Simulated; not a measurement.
Worked example: the step energy

An elementary step of C2H9BS, closed shell (C₂H₇B ([CH3][BH][CH3]) + H₂S → C₂H₇BS ([CH3][B]([CH3])[SH]) + H₂; B–H, H–S broken or loosened, B–S, H–H formed or tightened). “Start” and “end” are the PBE0-D4/def2-TZVP structures reached by relaxing down either side of its saddle point, with the molecules still in contact.

Computed with an electronic-structure code (basis: def2-TZVPP and def2-QZVPP); correlated methods freeze the cores.

Energies in eV:

| quantity | end | start |
| --- | --- | --- |
| Hartree–Fock, triple zeta (X = 3) | -13694.36049 | -13693.52736 |
| Hartree–Fock, quadruple zeta (X = 4) | -13694.81210 | -13693.97831 |
| MP2 correlation, X = 3 | -18.23808 | -18.43794 |
| MP2 correlation, X = 4 | -19.48242 | -19.67114 |
| CCSD(T) correlation, X = 3 | -20.64598 | -20.85890 |

(1) Work out the step energy at the basis limit: extrapolate Hartree–Fock as E(X) = E∞ + A exp(−7.88 √X) and the MP2 correlation as E(X) = E∞ + B X^−2.97 (the exponents that Neese and Valeev fitted for def2-TZVPP and QZVPP), then add CCSD(T) − MP2 in triple zeta.

The T1 diagnostic stays at or below 0.012.

Answers

(1) Each step is linear, so take the differences first (end − start): Hartree–Fock -0.83313 (X = 3) and -0.83379 (X = 4); MP2 correlation 0.19986 and 0.18872; CCSD(T) correlation 0.21292.
Two points give E∞ = E(4) + w [E(4) − E(3)], with w = 1/(exp(7.88 (2 − √3)) − 1) = 0.1377 for Hartree–Fock and w = 1/((4/3)^2.97 − 1) = 0.7407 for the correlation.
Hartree–Fock: -0.83379 + 0.1377 × (-0.00066) = -0.8339 eV.
MP2 correlation: 0.18872 + 0.7407 × (-0.01114) = 0.1805 eV.
CCSD(T) − MP2: 0.21292 − 0.19986 = 0.0131 eV.
Sum: -0.8339 + 0.1805 + 0.0131 = -0.6403 eV, or -14.77 kcal/mol. Plain CCSD(T) in triple zeta gives -0.6202 eV, so the larger basis shifts the result by -0.0201 eV.

Labels in which every atom is bracketed show which atoms are joined, not bond orders.

For scale, one of the runs: CCSD(T)/def2-TZVPP, 261 basis functions, launched by `dft run in.yaml --threads 4 --pin off --events-out ev --progress --plain --max-ram 9574MiB`. Hardware: 4 CPU threads of an Arm Neoverse V2, shared host. Wall time 95 s; peak host memory 6.2 GiB.
